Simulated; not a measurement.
Species: the rhenium ion Re2+. Configuration: [Xe] 4f14 5d5.

Method: Dirac Kohn-Sham, PBEsol, spin-unpolarised, spherical densities, point nucleus; open shells fill j = l - 1/2 first; computed with a radial shooting solver on a logarithmic mesh with Libxc functionals.

Energy parts (eV):
total: -454757.87
kinetic: 514361.55
electron-nucleus: -1136791.80
Hartree: 176587.28
exchange-correlation: -8914.90

Orbitals (lengths in bohr, moments of r in powers of bohr):
orbital  occ.  eigenvalue (eV)   <1/r>
1s1/2       2        -71553.27   88.79
2s1/2       2        -12410.64   21.64
2p1/2       2        -11875.60   21.60
2p3/2       4        -10436.55   18.04
3s1/2       2        -2885.233   7.943
3p1/2       2        -2646.586   7.857
3p3/2       4        -2334.113   6.934
3d3/2       4        -1933.513   6.830
3d5/2       6        -1865.674   6.613
4s1/2       2        -614.5079   3.343
4p1/2       2        -515.0183   3.233
4p3/2       4        -442.0242   2.911
4d3/2       4        -278.7635   2.699
4d5/2       6        -265.2779   2.622
4f5/2       6         -59.7402   2.180
4f7/2       8         -57.2279   2.148
5s1/2       2        -101.2681   1.306
5p1/2       2         -71.2174   1.176
5p3/2       4         -60.2316   1.061
5d3/2       4         -21.7770  0.7411
5d5/2       1         -20.7996  0.7158
6s1/2       0         -19.9172  0.4710
6p1/2       0         -14.0622  0.3905
6p3/2       0         -12.8667  0.3611

The highest occupied level is 5d5/2 at -20.800 eV. For comparison, the ionisation energy in NIST's Atomic Spectra Database is 27 eV (theoretical). In exact Kohn-Sham theory the highest level is minus the ionisation energy, but local and semilocal functionals leave it too shallow, through self-interaction and a potential that decays too fast; potentials with the right tail come closer. The density falls to 0.001 e/bohr^3 at r = 3.69 bohr. Summed over all electrons, <r^2> = 42.12 bohr^2, which gives a Langevin (diamagnetic) susceptibility term of -33.4 x 10^-6 cm^3/mol.

Beside tabulated values, note that spin-unpolarised runs miss the spin-polarisation part of the exchange energy of open shells.

Run time: the run behind this took 0.19 s of wall time on one thread (processor not recorded).
